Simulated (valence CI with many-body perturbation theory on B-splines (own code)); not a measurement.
Lr²²⁺: electric-dipole lines

Level of theory: valence CI with perturbative core correlation (CI+MBPT): three valence electrons over a frozen Dirac-Fock core [Xe] 4f14 5d10, radial functions for each j: 7 s, 7 p, 7 d, 7 f, 4 g, 2 h, with the one-electron correlation potential Σ1 (screened to all orders), the two-electron term Σ2, the three-electron term Σ3, Breit, model QED; selected single and double excitations, second order for the rest, scaled by the run's own slope (own B-spline code, finite nucleus).

No measured spectrum was set against this ion. As an estimate, terms of the open shell hold to a few per cent of their energy, and close levels can change places; configurations with another count of f electrons can be misplaced by thousands of cm⁻¹. Excitations out of the core, of the other parity, are not computed and may begin above about 127 eV (a cautious bound); beyond it only levels of the ground parity were kept, without lifetimes.

Lines 1 to 50 of 496 in falling wavelength, among levels below 126.60 eV, chosen from the strongest by gf and those to the six lowest levels. Wavelengths and rates use the calculated energies, so an error of 3000 cm⁻¹ moves a line at 44.49 nm by 1.3 % and its rate by three times that or more. Electric multipoles are in the length gauge, E1 and E2 with the static RPA response of the core. Weak lines are less certain than strong ones. Lines between different terms over intervals too small for the method are left out, as are lines whose strength nearly cancels. The highest levels of a list are the least certain.

Levels are named by their leading jj configuration (3d3/2^4 stands for four electrons in 3d with j = 3/2), which in mixed levels can hold well under half, so a name can repeat and another be missing. Letters in brackets count levels of one name in rising energy.

```tsv
λ vac (nm)	Upper	Lower	A (s⁻¹)	S (a.u.) with core polarisation	S without
44.49	(5f5/2 5f7/2^2) J=7/2 [c]	(5f5/2^2 6s) J=9/2	1.34e+07	4.65e-03	6.89e-03
39.63	(5f5/2 6s 6p1/2) J=7/2	(5f7/2 6s^2) J=7/2	4.84e+07	1.19e-02	1.77e-02
38.50	(5f5/2 6s 6p1/2) J=5/2 [b]	(5f7/2 6s^2) J=7/2	5.48e+07	9.26e-03	1.38e-02
37.26	(5f5/2 6s 6p1/2) J=5/2 [a]	(5f5/2 6s^2) J=5/2	4.22e+08	6.46e-02	9.63e-02
36.78	(5f7/2^3) J=7/2	(5f5/2^2 6s) J=9/2	1.60e+07	3.15e-03	4.65e-03
36.64	(5f7/2 6s 6p1/2) J=7/2 [a]	(5f7/2 6s^2) J=7/2	4.01e+08	7.78e-02	1.16e-01
36.20	(5f7/2 6p1/2 6p3/2) J=9/2 [a]	(5f7/2 6s 6p3/2) J=9/2 [b]	1.25e+09	2.92e-01	4.39e-01
35.78	(5f5/2 6p1/2 6p3/2) J=7/2 [a]	(5f5/2 6s 6p3/2) J=5/2 [b]	1.25e+09	2.27e-01	3.45e-01
35.46	(5f5/2 6p1/2 6p3/2) J=9/2	(5f5/2 6s 6p3/2) J=7/2 [b]	2.66e+09	5.86e-01	8.96e-01
35.32	(5f7/2 6p1/2 6p3/2) J=5/2 [a]	(5f7/2 6s 6p3/2) J=7/2 [b]	1.02e+09	1.33e-01	2.03e-01
35.22	(5f7/2 6p1/2 6p3/2) J=9/2 [b]	(5f7/2 6s 6p3/2) J=9/2 [b]	6.71e+08	1.45e-01	2.25e-01
34.82	(5f5/2 6p1/2 6p3/2) J=7/2 [b]	(5f5/2 6s 6p3/2) J=7/2 [b]	1.61e+09	2.68e-01	4.07e-01
34.82	(5f7/2 6p1/2 6p3/2) J=11/2	(5f7/2 6s 6p3/2) J=9/2 [b]	3.11e+09	7.78e-01	1.19e+00
34.80	(5f5/2 5f7/2 6p1/2) J=9/2 [a]	(5f5/2 5f7/2 6s) J=7/2 [b]	1.31e+09	2.72e-01	4.00e-01
34.77	(5f5/2 6s 6p1/2) J=7/2	(5f5/2 6s^2) J=5/2	4.27e+09	7.09e-01	1.05e+00
34.62	(5f5/2 6p1/2 6p3/2) J=3/2 [b]	(5f5/2 6s 6p3/2) J=3/2 [b]	1.89e+09	1.54e-01	2.37e-01
34.60	(5f7/2 6p1/2 6p3/2) J=7/2 [b]	(5f7/2 6s 6p3/2) J=7/2 [b]	1.70e+09	2.78e-01	4.28e-01
34.49	(5f5/2^2 6p1/2) J=9/2	(5f5/2^2 6s) J=9/2	3.84e+09	7.78e-01	1.15e+00
34.42	(5f5/2 5f7/2 6p1/2) J=11/2 [a]	(5f5/2 5f7/2 6s) J=9/2 [b]	2.22e+09	5.36e-01	7.86e-01
34.39	(5f7/2 6p1/2 6p3/2) J=9/2 [b]	(5f7/2 6s 6p3/2) J=7/2 [b]	2.55e+09	5.11e-01	7.78e-01
34.28	(5f7/2 6p1/2 6p3/2) J=3/2	(5f7/2 6s 6p3/2) J=5/2 [b]	3.60e+09	2.86e-01	4.38e-01
34.25	(6s 6p1/2 6p3/2) J=5/2	(6s^2 6p3/2) J=3/2	3.54e+09	4.22e-01	6.47e-01
34.24	(5f7/2 6s 6p1/2) J=9/2	(5f7/2 6s^2) J=7/2	4.45e+09	8.82e-01	1.31e+00
34.18	(5f5/2 5f7/2 6p1/2) J=7/2 [a]	(5f5/2 5f7/2 6s) J=5/2 [a]	2.32e+09	3.66e-01	5.39e-01
34.14	(5f7/2 6p1/2 6p3/2) J=5/2 [b]	(5f7/2 6s 6p3/2) J=5/2 [b]	2.79e+09	3.29e-01	5.01e-01
34.09	(5f5/2 6s 6p1/2) J=3/2	(5f5/2 6s^2) J=5/2	4.31e+09	3.37e-01	5.01e-01
33.98	(5f5/2 5f7/2 6p1/2) J=13/2	(5f5/2 5f7/2 6s) J=11/2 [b]	5.23e+09	1.42e+00	2.08e+00
33.98	(5f5/2 5f7/2 6p1/2) J=7/2 [a]	(5f5/2 5f7/2 6s) J=9/2 [b]	1.98e+09	3.06e-01	4.52e-01
33.97	(5f5/2 5f7/2 6p1/2) J=5/2 [a]	(5f5/2 5f7/2 6s) J=7/2 [b]	2.06e+09	2.40e-01	3.54e-01
33.96	(5f5/2 6p1/2 6p3/2) J=5/2 [b]	(5f5/2 6s 6p3/2) J=5/2 [b]	2.08e+09	2.41e-01	3.68e-01
33.94	(5f7/2^2 6p1/2) J=7/2	(5f7/2^2 6s) J=7/2	2.38e+09	3.68e-01	5.42e-01
33.91	(5f5/2 5f7/2 6p1/2) J=1/2	(5f5/2 5f7/2 6s) J=3/2 [b]	5.40e+09	2.08e-01	3.07e-01
33.90	(5f5/2 6s 6p1/2) J=5/2 [b]	(5f5/2 6s^2) J=5/2	4.84e+09	5.58e-01	8.31e-01
33.89	(5f5/2^2 6p1/2) J=5/2	(5f5/2^2 6s) J=5/2	4.28e+09	4.93e-01	7.26e-01
33.84	(5f5/2 6p1/2 6p3/2) J=1/2	(5f5/2 6s 6p3/2) J=3/2 [b]	3.10e+09	1.19e-01	1.81e-01
33.81	(5f7/2^2 6p1/2) J=3/2	(5f7/2^2 6s) J=3/2	1.52e+09	1.16e-01	1.70e-01
33.76	(5f5/2 5f7/2 6p1/2) J=5/2 [a]	(5f5/2 5f7/2 6s) J=5/2 [a]	2.46e+09	2.81e-01	4.13e-01
33.71	(5f7/2 6s 6p1/2) J=5/2	(5f7/2 6s^2) J=7/2	4.63e+09	5.25e-01	7.82e-01
33.66	(5f7/2^2 6p1/2) J=11/2	(5f7/2^2 6s) J=11/2	3.23e+09	7.30e-01	1.08e+00
33.64	(5f5/2 5f7/2 6p1/2) J=5/2 [b]	(5f5/2 5f7/2 6s) J=3/2 [b]	1.70e+09	1.92e-01	2.81e-01
33.62	(5f5/2^2 6p1/2) J=9/2	(5f5/2^2 6s) J=7/2	6.11e+09	1.14e+00	1.68e+00
33.57	(5f5/2 5f7/2 6p1/2) J=3/2 [a]	(5f5/2 5f7/2 6s) J=5/2 [b]	6.47e+09	4.83e-01	7.13e-01
33.55	(5f5/2 5f7/2 6p1/2) J=3/2 [a]	(5f5/2 5f7/2 6s) J=3/2 [a]	2.43e+09	1.81e-01	2.66e-01
33.54	(5f5/2 5f7/2 6p1/2) J=11/2 [b]	(5f5/2 5f7/2 6s) J=11/2 [b]	3.18e+09	7.10e-01	1.05e+00
33.50	(5f7/2 6s 6p1/2) J=7/2 [b]	(5f7/2 6s^2) J=7/2	5.32e+09	7.90e-01	1.18e+00
33.48	(5f7/2^2 6p1/2) J=5/2	(5f7/2^2 6s) J=3/2	5.39e+09	5.99e-01	8.81e-01
33.47	(5f5/2 5f7/2 6p1/2) J=3/2 [b]	(5f5/2 5f7/2 6s) J=1/2	3.14e+09	2.32e-01	3.42e-01
33.43	(5f5/2 5f7/2 6p1/2) J=11/2 [a]	(5f5/2 5f7/2 6s) J=9/2 [a]	2.90e+09	6.42e-01	9.43e-01
33.38	(5f5/2 5f7/2 6p1/2) J=9/2 [a]	(5f5/2 5f7/2 6s) J=9/2 [a]	3.61e+09	6.63e-01	9.77e-01
33.36	(5f5/2 5f7/2 6p1/2) J=9/2 [b]	(5f5/2 5f7/2 6s) J=7/2 [b]	2.66e+09	4.88e-01	7.16e-01
```

The run behind this took 2 min of wall time on one thread of Intel Xeon at 2.3 GHz. The host was shared, so the time is rough.
